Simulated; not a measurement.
Values are calculated unless marked as measured or tabulated.
Sg9+, configuration [Rn] 5f11.

Code: a radial shooting solver on a logarithmic mesh with Libxc functionals. Model: scalar-relativistic Kohn-Sham, LDA (Slater exchange, VWN5 correlation), spin-polarised, spherical densities, finite nucleus; open shells are filled with parallel spins first (spin-orbit coupling, left out, can overturn this in heavy ions); Fermi nuclear charge, rms radius 5.97 fm (estimated from 0.836 A^(1/3) + 0.57 fm).

Energy parts (hartree):
total: -40413.6901
kinetic: 51183.4775
electron-nucleus: -105149.6298
Hartree: 14142.0538
exchange-correlation: -589.5916

Orbitals (lengths in bohr, moments of r in powers of bohr; r(max) is where P^2 peaks):
orbital,occ.,eigenvalue (hartree),<1/r>,<r^4>,r(max)
1s up,1,-6090.394,163.0,8.816e-08,0.006082
1s down,1,-6090.394,163.0,8.816e-08,0.006082
2s up,1,-1211.596,38.53,0.00001115,0.03816
2s down,1,-1211.594,38.53,0.00001115,0.03816
2p up,3,-946.0975,29.09,0.00001217,0.03433
2p down,3,-946.0957,29.09,0.00001217,0.03433
3s up,1,-323.4130,13.92,0.0003935,0.1095
3s down,1,-323.3885,13.92,0.0003935,0.1095
3p up,3,-251.9250,11.34,0.0005384,0.1162
3p down,3,-251.8988,11.34,0.0005384,0.1162
3d up,5,-203.1691,10.31,0.0004272,0.09577
3d down,5,-203.1473,10.31,0.0004271,0.09576
4s up,1,-93.09125,6.108,0.007456,0.2425
4s down,1,-93.07324,6.108,0.007455,0.2425
4p up,3,-69.88241,5.113,0.01140,0.2668
4p down,3,-69.86565,5.114,0.01139,0.2668
4d up,5,-51.31497,4.596,0.01388,0.2693
4d down,5,-51.29641,4.597,0.01387,0.2693
4f up,7,-33.28551,4.252,0.01319,0.2280
4f down,7,-33.26010,4.252,0.01317,0.2280
5s up,1,-26.63867,2.876,0.1125,0.4869
5s down,1,-26.57055,2.879,0.1122,0.4866
5p up,3,-18.99121,2.404,0.1957,0.5506
5p down,3,-18.91034,2.407,0.1954,0.5502
5d up,5,-12.36668,2.049,0.3425,0.6078
5d down,5,-12.28083,2.050,0.3431,0.6074
5f up,7,-6.20174,1.617,0.9006,0.6890
5f down,4,-6.12020,1.613,0.9176,0.6889
6s up,1,-8.20465,1.316,1.905,0.9748
6s down,1,-8.14319,1.311,1.928,0.9762
6p up,3,-6.06952,1.069,3.882,1.154
6p down,3,-6.02667,1.064,3.945,1.157

The highest occupied level is 6p down at -163.99 eV. Spin moment in Bohr magnetons: 3. Summed over all electrons, <r^2> = 31.45 bohr^2, which gives a Langevin (diamagnetic) susceptibility term of -24.9 x 10^-6 cm^3/mol. The spin density at the nucleus is -21.79 e/bohr^3 (1s -0.01, 2s -7.40, 3s -29.92, 4s 20.42, 5s -78.98, 6s 74.10).

Run time: the run behind this needed 0.42 s on one thread (processor not recorded).
